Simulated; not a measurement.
Values are calculated unless marked as measured or tabulated.
Neutral actinium inside a hard spherical wall (all orbitals vanish at R), configuration held at [Rn] 6d1 7s2 and not refilled when levels cross. Code: a radial shooting solver on a logarithmic mesh with Libxc functionals. Model: scalar-relativistic Kohn-Sham, PBE, spin-polarised, spherical densities, finite nucleus; open shells are filled with parallel spins first (spin-orbit coupling, left out, can overturn this in heavy ions); Fermi nuclear charge, rms radius 5.6697 fm. Eigenvalues in eV for spin up, with the zero of energy where the potential of the charges vanishes at infinity; a dash marks a level that is unbound or too diffuse for the functional's potential to be trusted. A positive occupied level is held by the wall or, in an anion where self-interaction has pushed it up, behind a barrier. The pressure on the wall is -dE/dV.

R (bohr),E (hartree),kinetic (hartree),e(6s),e(6p),e(7s),e(6d),"e(7p, empty)","e(7d, empty)",pressure (GPa)
free,-25691.4777,29790.528,-40.569,-20.244,-4.108,-2.446,-1.279,-,0
12,-25691.4772,29790.535,-40.518,-20.194,-4.072,-2.403,-1.148,1.853,0.00932
10,-25691.4737,29790.564,-40.338,-20.021,-3.936,-2.254,-0.821,3.180,0.0896
8,-25691.4513,29790.707,-39.660,-19.377,-3.344,-1.678,0.347,6.359,0.902
5,-25690.9998,29792.722,-35.072,-15.184,3.740,3.290,11.958,27.051,47.7
3.5,-25688.4994,29802.910,-24.736,-4.691,31.271,18.821,49.450,78.320,803
3,-25685.1933,29815.264,-15.819,5.888,60.543,34.679,85.571,123.09,2580
2.5,-25676.8953,29844.179,2.416,29.078,121.94,68.363,157.77,208.05,9830
2,-25652.6456,29924.137,50.395,90.492,266.42,150.34,320.90,390.29,48700

Cost: 9 timed runs behind this took 0.32 to 0.37 s of wall time each (median 0.33 s), on one thread (processor not recorded).
